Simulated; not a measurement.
All-electron atom: Lu3+ in [Kr] 4d10 4f14 5s2 5p4 5f2 (not the ground configuration).

Method: scalar-relativistic Kohn-Sham, PBE, spin-polarised, spherical densities, finite nucleus; open shells are filled with parallel spins first (spin-orbit coupling, left out, can overturn this in heavy ions); Fermi nuclear charge, rms radius 5.37 fm; computed with a radial shooting solver on a logarithmic mesh with Libxc functionals.

Energy parts (hartree):
| part | energy |
|---|---|
| total | -14556.0658 |
| kinetic | 15900.7445 |
| electron-nucleus | -35759.1259 |
| Hartree | 5601.0126 |
| exchange-correlation | -298.6970 |

Orbitals (lengths in bohr, moments of r in powers of bohr):
orbital  occ.  eigenvalue (hartree)      <r^2>
1s up       1             -2325.185  0.0005122
1s down     1             -2325.179  0.0005122
2s up       1             -397.1867   0.007920
2s down     1             -397.1835   0.007920
2p up       3             -349.6884   0.006493
2p down     3             -349.6830   0.006494
3s up       1             -91.24801    0.05168
3s down     1             -91.24425    0.05167
3p up       3             -76.98767    0.05224
3p down     3             -76.98321    0.05224
3d up       5             -59.85269    0.04342
3d down     5             -59.84818    0.04342
4s up       1             -19.46443     0.2583
4s down     1             -19.45671     0.2583
4p up       3             -14.78808     0.2941
4p down     3             -14.77990     0.2938
4d up       5              -8.68291     0.3491
4d down     5              -8.67204     0.3481
5s up       1              -3.85461      1.465
5s down     1              -3.77504      1.457
5p up       3              -2.71441      1.947
5p down     1              -2.62774      1.949
4f up       7              -1.97713     0.6288
4f down     7              -1.95055     0.6111
5d up       0              -1.36246      3.630
5d down     0              -1.28097      3.676
6s up       0              -1.17937      7.780
6s down     0              -1.11395      7.459
5f up       2              -0.50823      15.31

The highest occupied level is 5f up at -13.830 eV. The configuration is held as typed, so some empty levels lie below it. Spin moment in Bohr magnetons: 4.

The calculation behind this needed 0.4 s of wall time on one thread (processor not recorded).
